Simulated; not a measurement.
All-electron atom: Dy3+ in [Xe] 4f7 5d2 (not the ground configuration). Method: Dirac Kohn-Sham, HCTH/407, spin-unpolarised, spherical densities, point nucleus; open shells fill j = l - 1/2 first; computed with a radial shooting solver on a logarithmic mesh with Libxc functionals.

Normalised radial functions P(r) = r R(r) (large component), r in bohr:

```
   r/bohr * 5p1/2, o 4f5/2, + 6s1/2 (the largest magnitude, 1.19, reaches the edge; | marks zero, & curves that meet)
 0.001383                             &+
 0.001859                             &+
   0.0025                             &+
 0.003388                             &+
 0.004555                             o&
 0.006124                             o&
 0.008234                             o*+
  0.01116                             o &
    0.015                             o+ *
  0.02017                             o+  *
  0.02734                             &    *
  0.03675                            +o     *
  0.04941                           + o    *
  0.06697                           + |o *
  0.09004                            &| o
   0.1211                       *     | + o
   0.1628                     *       |   +  o
   0.2206                         *   | +          o
   0.2966                           + |    *              o
   0.3987                        +    |           *            o
   0.5404                          +  |       *                  o
   0.7265                      *      |    +                  o
   0.9768         *                   |       +         o
    1.324       *                     |  +       o
     1.78              *       +      |    o
    2.393              +       *      | o
    3.217              +            * o
     4.36                     +       &
    5.862                           + &
    7.881                             &
```

5p1/2: eigenvalue -64.799 eV, 3 radial nodes at r = 0.0862, 0.256, 0.640 bohr, <r> = 1.35 bohr, 90 % of the charge inside 1.96 bohr. 4f5/2: eigenvalue -51.460 eV, 0 radial nodes, <r> = 0.727 bohr, 90 % of the charge inside 1.20 bohr. 6s1/2 (empty): eigenvalue -25.071 eV, 5 radial nodes at r = 0.0256, 0.101, 0.263, 0.604, 1.46 bohr, <r> = 2.94 bohr, 90 % of the charge inside 4.14 bohr.

Run time: the run behind this took 0.2 s of wall time on one thread (processor not recorded).
